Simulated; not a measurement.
Problem. All-electron atom: Pu11+ in [Hg] 5f1 6p2. Method: non-relativistic Kohn-Sham, LDA (Slater exchange, Perdew-Wang correlation), spin-unpolarised, spherical densities, point nucleus; relativity is left out, which matters for an element this heavy; computed with a radial shooting solver on a logarithmic mesh with Libxc functionals. Some entries of the table are withheld. Estimate them.

orbital  occ.  eigenvalue (hartree)  <r^2> (bohr^2)  <r> (bohr)
1s          2             -3864.676       0.0003459     0.01609
2s          2             -678.6494        0.005302     0.06729
2p          6             -657.4323        0.003889     0.05672
3s          2             -177.0837         0.03184      0.1673
3p          6             -166.6283         0.02901      0.1585
3d         10             -147.0314         0.02190      0.1372
4s          2             -49.90043          0.1421      0.3556
4p          6             -45.03823          0.1422      0.3545
4d         10             -35.94724          0.1403      0.3496
4f         14             -23.32497          0.1300      0.3343
5s          2             -15.73448          0.5795      0.7210
5p          6             -13.79738          0.6246      0.7472
5d         10             -10.36654          0.7457      0.8131
6s          2              -6.60041             (1)       1.402
5f          1              -6.26673             (2)      0.9909
6p          2              -5.89071           2.440       1.484
6d          0              -4.68464           3.142       1.681
7s          0              -3.63250           6.215       2.370

Solution. 
(1) 6s <r^2> (bohr^2): 2.172
(2) 5f <r^2> (bohr^2): 1.125

Timing: the calculation behind this needed 0.15 s (wall time) on one thread (processor not recorded).
